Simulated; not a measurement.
`COB(N)O` + `N[Si](N)(N)Cl` → `COB(N)N` + `N[Si](N)(O)Cl`  (redistribution)

Calculated with an electronic-structure code (gas phase, PBE0-D4/def2-TZVP geometries, no zero-point term in ΔE). CBS: MP2 limit from def2 TZ/QZ plus the TZ coupled-cluster correction, frozen cores. DFT in def2-TZVPP. B3LYP here is the variant with VWN-RPA as its local correlation; programs differ in this. One conformer a species, not always the lowest.

```
        level  ΔE (kJ/mol)  difference from CCSD(T)/CBS
     B3LYP-D4        -14.3                          1.5
   r2SCANh-D4        -15.7                          0.1
     BHLYP-D4        -15.3                          0.5
      ωB97M-V        -14.5                          1.3
       B2PLYP        -15.7                          0.1
       revPBE        -13.1                          2.7
      r2SCANh        -15.9                         -0.1
      r2SCAN0        -16.0                         -0.2
 MP2/def2-SVP         -4.4                         11.4
MP2/CBS(def2)        -16.9                         -1.1
  CCSD(T)/CBS        -15.8                            0
```

Largest T1 diagnostic among the species: 0.011.

At CCSD(T), def2-SVP lies +12.3 kJ/mol from the extrapolated value and def2-TZVPP +0.9 kJ/mol. Leaving LDA and LC-ωPBE aside and taking each functional with its dispersion term where it has one, the values, not all of them listed here, spread over 3.3 kJ/mol, from r2SCAN0-D4 to revPBE-D4.

CCSD(T)/CBS has its own doubt, a few kJ/mol and more with outer-core shells, so smaller differences from it don't rank the levels.

Wall times of runs on species here (10 to 12 atoms): revPBE-D4/def2-TZVPP single point (4 runs), 0.7 to 1.8 s each; BHLYP-D4/def2-TZVPP single point (4 runs), 1.1 to 2.9 s each; B97M-V/def2-TZVPP single point (4 runs), 2.2 to 7.5 s each; CCSD(T)/def2-TZVPP single point (4 runs), 36 s to 2.3 min each. They ran on 4 threads of AMD EPYC 9R45 or Arm Neoverse V2 (where recorded). Some hosts were shared, so the times are rough. The program was a development build.
